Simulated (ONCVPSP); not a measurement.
**Debugging a pseudopotential input (radium, ONCVPSP 4.0.1)**

Command:

```bash
oncvpsp.x < Ra.dat > Ra.out
```

Input:

```
# ATOM AND REFERENCE CONFIGURATION
# atsym  z   nc   nv     iexc    psfile
  Ra 88.00   13    3        4      upf
#
#   n    l    f
    1    0    2.00
    2    0    2.00
    2    1    6.00
    3    0    2.00
    3    1    6.00
    3    2   10.00
    4    0    2.00
    4    1    6.00
    4    2   10.00
    4    3   14.00
    5    0    2.00
    5    1    6.00
    5    2   10.00
    6    0    2.00
    6    1    6.00
    7    0    2.00
#
# PSEUDOPOTENTIAL AND OPTIMIZATION
# lmax
    2
#
#   l,   rc,      ep,       ncon, nbas, qcut
    0    2.95    0.00    3    7    4.80
    1    2.85    0.00    4    7    5.90
    2    2.80    0.43    4    8    3.00
#
# LOCAL POTENTIAL
# lloc, lpopt,  rc(5),   dvloc0
    2    5    1.90    3.00
#
# VANDERBILT-KLEINMAN-BYLANDER PROJECTORs
# l, nproj, debl
    0    2    0.40
    1    1    2.30
    2    2    2.20
#
# MODEL CORE CHARGE
# icmod, fcfact, rcfact
    2    0.25    1.20
#
# LOG DERIVATIVE ANALYSIS
# epsh1, epsh2, depsh
   -3.00    5.00    0.02
#
# OUTPUT GRID
# rlmax, drl
    6.00    0.01
#
# TEST CONFIGURATIONS
# ncnf
    4
# nvcnf
#   n    l    f
    3
    6    0    2.00
    6    1    6.00
    7    0    1.00
#
    3
    6    0    2.00
    6    1    6.00
    7    0    0.00
#
    3
    6    0    2.00
    6    1    6.00
    7    0    1.50
#
    4
    6    0    2.00
    6    1    6.00
    7    0    0.00
    6    2    1.00
#
```

This is an input that runs to its end, with one change: lloc set to 2.

Q: How does the run end?

A: The program runs through. Ghost flags: none; the largest excitation error among the 4 tests with output is 13.7 meV, against 15 meV for the unchanged input. Messages: WARNING scattering state with energy 0.05000000; WARNING wellstate: moderately localized bound state found for n= 6 l= 2; WARNING will be used for the first projector.

```
   4   3 14.0000  -10.18804306
   5   0  2.0000   -9.08357134
   5   1  6.0000   -6.03932861
   5   2 10.0000   -2.71579336
   6   0  2.0000   -1.45645012   -1.46002158   -3.57D-03
   6   1  6.0000   -0.78234319   -0.78296391   -6.21D-04
   6   2  1.0000   -0.20325949   -0.20310589    1.54D-04

    Total energies and differences
      AE_ref= -2.49743103D+04  AE_tst= -2.49740501D+04  dif=  2.60D-01
      PS_ref= -2.44839019D+01  PS_tst= -2.42232183D+01  dif=  2.61D-01
      PSP excitation error= -5.04D-04
```

Timing: of two timed runs behind this, the shorter needed 6.8 s of wall time and the longer 9.7 s, on one thread (processor not recorded).
